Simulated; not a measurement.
A nudged elastic band was laid between two geometries of C2H5BO (9 atoms, charge 0, multiplicity 1).

Level of theory: RKS PBE0-D4/def2-SVP.

| Quantity | Value |
| --- | --- |
| movable images | 9 |
| climbing image | yes |
| spring | 5.0 eV/Å² |
| optimiser | quadratic models (default) |
| start path | through a guess of the saddle point |
| force threshold | 0.03 eV/Å |
| iteration limit | 60 |
| end points | relaxed |

Image 0:

```xyz
9
Properties=species:S:1:pos:R:3
B -0.637 1.013 -0.697
C 0.556 0.179 -0.201
C 0.176 -0.944 0.712
O 0.635 -1.203 -0.565
H -1.574 0.454 -1.216
H -0.669 2.206 -0.501
H 1.534 0.629 0.019
H -0.882 -1.169 0.906
H 0.860 -1.164 1.543
```

Image 10:

```xyz
9
Properties=species:S:1:pos:R:3
B -0.657 0.778 -0.214
C 0.784 0.109 -0.367
C 0.065 -0.162 0.855
O 0.300 -1.317 -0.115
H -1.557 0.246 -0.862
H -0.688 1.965 0.029
H 1.856 0.150 -0.560
H -0.538 -1.384 -0.623
H 0.434 -0.385 1.856
```

(1) What changes between the two ends?

(2) What energy profile does the band end with?

(3) What is the geometry of the highest image?

(4) What are the harmonic wavenumbers there?

Answers

(1) Bonds broken: C3–H8. Bonds formed: B1–C3, O4–H8.

(2) The forces met the threshold. The highest image is number 7 of 0 to 10, 66.6 kcal/mol above the first end and 28.5 kcal/mol above the last; the last end lies 38.2 kcal/mol above the first. A vibrational analysis at the climbing image gives one clearly imaginary mode, 1518i cm⁻¹: a first-order saddle point. The orbitals stay closed-shell, which can raise the energy where a bond breaks towards radicals; this wasn't checked here.

| image | path coordinate (Å) | energy (kcal/mol) | C3–H8 (Å) | B1–C3 (Å) | O4–H8 (Å) |
| --- | --- | --- | --- | --- | --- |
| 0 | 0.00 | 0.0 | 1.10 | 2.55 | 2.11 |
| 1 | 0.31 | 0.4 | 1.10 | 2.44 | 2.11 |
| 2 | 0.61 | 1.6 | 1.10 | 2.31 | 2.11 |
| 3 | 0.92 | 3.8 | 1.10 | 2.18 | 2.09 |
| 4 | 1.23 | 8.6 | 1.09 | 2.05 | 2.00 |
| 5 | 1.53 | 23.7 | 1.08 | 1.92 | 1.78 |
| 6 | 1.84 | 49.7 | 1.13 | 1.81 | 1.49 |
| 7 | 2.14 | 66.6 | 1.31 | 1.73 | 1.17 |
| 8 | 2.46 | 55.7 | 1.61 | 1.66 | 1.00 |
| 9 | 2.77 | 43.0 | 1.85 | 1.62 | 0.98 |
| 10 | 3.09 | 38.2 | 2.01 | 1.60 | 0.98 |

(3) 
```xyz
9
Properties=species:S:1:pos:R:3
B -0.640 0.782 -0.391
C 0.734 0.063 -0.446
C 0.001 -0.311 0.781
O 0.452 -1.349 -0.372
H -1.575 0.354 -1.033
H -0.638 1.915 0.039
H 1.801 0.272 -0.381
H -0.626 -1.212 0.070
H 0.492 -0.513 1.733
```

(4) 1518i, 341, 460, 555, 713, 768, 855, 902, 944, 986, 1054, 1070, 1140, 1173, 1252, 1319, 2450, 2541, 2636, 3257, 3271 cm⁻¹.

The run took 3.2 min on 1 thread of Intel(R) Xeon(R) 6975P-C (Granite Rapids) (shared host), peak memory 0.17 GiB.
